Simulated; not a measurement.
Reactions of `C#[C][SnH2][O]C`.

Isolated molecules relaxed with PBE0-D4/def2-TZVP; ΔE leaves out vibrations. CBS: MP2 limit from def2 TZ/QZ plus the TZ coupled-cluster correction, frozen cores. This one scheme is used for every species. DFT in def2-TZVPP. def2 core potentials past Kr. For Br, In, Sn, W outer-core shells are correlated without core-valence functions, which leaves a few kJ/mol of doubt a bond. Scalar relativity is left out up to krypton. Each species was taken in one conformer, which may not be the lowest.

| reaction | HF/CBS(def2) (kJ/mol) | PBE-D4 (kJ/mol) | MP2/CBS(def2) (kJ/mol) | ωB97M-V (kJ/mol) | CCSD(T)/CBS(def2) (kJ/mol) |
| --- | --- | --- | --- | --- | --- |
| `C#[C][SnH2][O]C` + `[NH2][In]([F])[F]` → `C[O][SnH2][NH2]` + `C#[C][In]([F])[F]` | -4 | 5 | 6 | 1 | 4 |
| `C#[C][SnH2][O]C` + H₂O → `C[O][SnH2][OH]` + `C#C` | -9 | -4 | 2 | -3 | 0 |
| `C#[C][SnH2][O]C` + H–F → `C#[C][SnH2][F]` + CH₃OH | -55 | -39 | -27 | -41 | -31 |
| `C#[C][SnH2][O]C` + `CCO` → `C#[C][SnH3]` + `COCCO` | 74 | 74 | 93 | 73 | 86 |
| `C#[C][SnH2][O]C` + HBr → `C[O][SnH2][Br]` + `C#C` | -105 | -96 | -97 | -95 | -95 |
| `C#[C][SnH2][O]C` + H₂ → `C#[C][SnH3]` + CH₃OH | -20 | -2 | 13 | -5 | 5 |
| `C#[C][SnH2][O]C` + H–F → `C[O][SnH2][F]` + `C#C` | -60 | -50 | -37 | -50 | -42 |
| `C#[C][SnH2][O]C` + CH₄ → `C#CC` + `C[O][SnH3]` | 42 | 35 | 57 | 43 | 53 |
| `C#[C][SnH2][O]C` + `C[N]=[W](=[O])([F])[Cl]` → `C#[C][SnH2][Cl]` + `C[N]=[W](=[O])([F])[O]C` | -71 | -54 | -41 | -59 | -52 |
| `C#[C][SnH2][O]C` + BH₃ → `[BH2][SnH2][C]#C` + CH₃OH | 32 | 14 | 30 | 23 | 25 |

Largest T1 diagnostic: 0.020, for `C[N]=[W](=[O])([F])[Cl]`.

Wall-clock times of runs on species here (2 to 13 atoms): PBE-D4/def2-TZVPP single point (25 runs), 0.1 to 14 s each on 2 to 4 threads, plus one NVIDIA H100 GPU for one of the runs; PBE0-D4/def2-TZVP vibrational analysis (22 runs), 0.15 s to 3.2 min each on 2 to 4 threads, plus one NVIDIA H100 GPU for 2 of the runs. They ran on various AMD EPYC, Arm Neoverse and Intel Xeon processors (where recorded). Some hosts and some GPUs were shared, so the times are rough. The program was a development build.
